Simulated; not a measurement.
`BC(B)[SiH3]` + `[ZnH2]` → `B[CH]([SiH3])[ZnH]` + BH₃  (formal exchange of groups at a C–B bond)

Computed with an electronic-structure code on PBE0-D4/def2-TZVP structures; ΔE is electronic, products minus reactants. CBS: MP2 limit from def2 TZ/QZ plus the TZ coupled-cluster correction, frozen cores. This one scheme is used for every species. DFT in def2-TZVPP. Scalar relativity is left out up to krypton.

Q: Is it downhill or uphill in electronic energy at CCSD(T)/CBS, and by how much? (An estimate is asked.)

A: the program gave: Nearly level: ΔE = +0.02 eV.

Q: What do these levels give: PBE, r2SCAN, MP2/def2-TZVPP, SCS-MP2/def2-TZVPP, HF/CBS(def2), MP2/CBS(def2)? (Best estimate.)

A: the program gave: PBE 0.20, r2SCAN 0.15, MP2/def2-TZVPP -0.02, SCS-MP2/def2-TZVPP -0.04, HF/CBS(def2) -0.03, MP2/CBS(def2) -0.01 eV.

Largest T1 diagnostic among the species: 0.016.

From PBE to PBE0 (25 % exact exchange), in def2-TZVPP and without D4, ΔE moves by −0.04 eV.

Wall times of runs on species here: CCSD(T)/def2-TZVPP single point (2 runs), 0.85 s to 2.1 min each. They ran on 2 threads of AMD EPYC 9R45 (where recorded). Some shared hosts; development build.
